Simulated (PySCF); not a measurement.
**[Gd(CO3)]+ at several levels of theory**

Computed with PySCF 2.14.0 (density fitting, no spin-orbit coupling) at the geometry relaxed with PBE0:

```xyz
5
[Gd(CO3)]+ (singlet in the valence; each metal's 4f electrons, 7 of them, lie in its core potential, out of spins and levels)
Gd    0.0000    0.0000   -0.4268
O     1.0992    0.0000    1.2777
O    -1.0992    0.0000    1.2777
C     0.0000    0.0000    2.1111
O     0.0000    0.0000    3.2843
```

```csv
level,basis,state,HOMO (eV),gap (eV),charge on Gd1 (e),population of f-type functions on Gd1 (polarisation alone where 4f lies in the core),dipole about the centre of mass (D),largest force component (eV/Å)
PBE0,"Gd lcecp-1-SVP with ECP53, O def2-SVP, C def2-SVP",singlet,-12.52,4.37,1.49,0.08,10.68,0.01
PBE0,"Gd lcecp-1-TZVP with ECP53, O def2-TZVP, C def2-TZVP",singlet,-12.47,4.39,1.72,0.07,10.87,0.44
```

In the lcecp rows the 4f levels are missing from HOMO and gap, and the state counts the valence alone.

Charges are Mulliken's, which hang on the basis. The relaxation used the grid (50, 194), these runs (75, 302) or, all-electron (x2c bases, spin-free X2C Hamiltonian), (99, 590).

A further run in the first row's basis gives HOMO (eV) -16.43, gap (eV) 10.48, charge on Gd1 (e) 1.82, population of f-type functions on Gd1 (polarisation alone where 4f lies in the core) 0.08, dipole about the centre of mass (D) 13.04, largest force component (eV/Å) 2.21. Which level was it?
A. BLYP
B. HF

B. The others give HOMO -10.81 eV (BLYP).

In the first row's basis the gap widens with exact exchange: 1.9 eV for BLYP (none); 4.4 eV for PBE0 (a fixed share); 10.5 eV for Hartree–Fock (rising or full at long range).

An lcecp potential fixes the number of 4f electrons, so in runs with it no electron can move into or out of that shell.

One of the runs behind this, made with PySCF (5 atoms in its input), took 2.1 s on 2 threads of Arm Neoverse V1. The host was shared with other jobs.
